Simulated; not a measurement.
Relaxation path of S3Si2 (start arrangement: trapezoid, atoms in the order S-S-S-Si-Si). Calculation: PBE-D3(BJ)/def2-TZVP, restricted.

```xyz
5

S     -2.0842    -0.7253     0.0000
S     -1.0421     1.0880     0.0000
S      0.0000    -0.7253     0.0000
Si     1.0421     1.0880     0.0000
Si     2.0842    -0.7253     0.0000
```
Charge 0, spin multiplicity 1.

Energy above the end point at the optimiser's evaluations (trial steps that it rejected included):

(evaluation, kcal/mol): (1, 114.65); (2, 59.19); (3, 26.81); (4, 9.99); (5, 3.48); (6, 1.26); (7, 0.18); (8, 0.05); (9, 0.40); (10, 0.00); (11, 0.00); (12, 0.00)

Distances along the way (Å):

```tsv
evaluation	S1–S3	S2–S3
1	2.08	2.09
3	2.58	2.59
5	3.08	3.16
7	3.39	3.42
9	3.57	3.58
12	3.58	3.51
```

Outcome: the atoms rearrange to a network that is planar, 5 bonds (1 S with 1 neighbour, 2 S with 2 neighbours, 1 Si with 2 neighbours, 1 Si with 3 neighbours); first-order saddle, 52i cm⁻¹ (Cs). The multiplicity was held at 1; other spin states were not compared, and one may lie lower. The symmetry of the start probably held the run here. Following the imaginary mode down leads 1.69 kcal/mol lower, to a minimum (three-dimensional, 5 bonds (1 S with 1 neighbour, 2 S with 2 neighbours, 1 Si with 2 neighbours, 1 Si with 3 neighbours); C1). Another start of this set ends 48.4 kcal/mol lower than that end (planar, 5 bonds (3 S with 2 neighbours, 2 Si with 2 neighbours); C2v).
